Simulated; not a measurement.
Q: All-electron atom: Ra in [Rn] 7s2. All-electron calculation, Dirac Kohn-Sham, PBE, spin-unpolarised, spherical densities, point nucleus. Program: a radial shooting solver on a logarithmic mesh with Libxc functionals. Some entries of the table are withheld. Estimate them.

| orbital | occ. | eigenvalue (Ry) | r(max) (bohr) | <1/r> (bohr^-1) |
|---|---|---|---|---|
| 1s1/2 | 2 | -7645.562 | 0.008768 | 113.8 |
| 2s1/2 | 2 | -1403.553 | 0.05186 | 28.49 |
| 2p1/2 | 2 | -1351.091 | 0.03743 | 28.40 |
| 2p3/2 | 4 | -1124.959 | 0.04586 | 21.65 |
| 3s1/2 | 2 | -348.0661 | 0.1461 | 10.40 |
| 3p1/2 | 2 | -324.3299 | 0.1356 | 10.30 |
| 3p3/2 | 4 | -272.8524 | 0.1525 | 8.523 |
| 3d3/2 | 4 | -234.7897 | 0.1177 | (1) |
| 3d5/2 | 6 | -224.1211 | 0.1223 | (2) |
| 4s1/2 | 2 | -85.37069 | 0.3264 | 4.445 |
| 4p1/2 | 2 | -74.84164 | 0.3229 | 4.331 |
| 4p3/2 | 4 | -61.73732 | 0.3561 | 3.719 |
| 4d3/2 | 4 | -44.82989 | 0.3450 | 3.533 |
| 4d5/2 | 6 | -42.39715 | 0.3548 | 3.402 |
| 4f5/2 | 6 | -20.26837 | 0.3060 | 3.112 |
| 4f7/2 | 8 | -19.66355 | 0.3103 | 3.062 |
| 5s1/2 | 2 | -17.73557 | 0.6897 | 1.928 |
| 5p1/2 | 2 | -13.82659 | 0.7143 | 1.813 |
| 5p3/2 | 4 | -10.95374 | 0.7869 | 1.589 |
| 5d3/2 | 4 | -5.29789 | (3) | 1.351 |
| 5d5/2 | 6 | -4.89032 | (4) | 1.303 |
| 6s1/2 | 2 | -2.55311 | 1.521 | 0.7846 |
| 6p1/2 | 2 | -1.52242 | 1.689 | 0.6797 |
| 6p3/2 | 4 | -1.10913 | 1.897 | 0.5892 |
| 7s1/2 | 2 | -0.24116 | 4.093 | 0.2633 |

A: 
(1) 3d3/2 <1/r> (bohr^-1): 8.426
(2) 3d5/2 <1/r> (bohr^-1): 8.052
(3) 5d3/2 r(max) (bohr): 0.8679
(4) 5d5/2 r(max) (bohr): 0.8931

Cost: the calculation behind this took 0.29 s of wall time on one thread (processor not recorded).
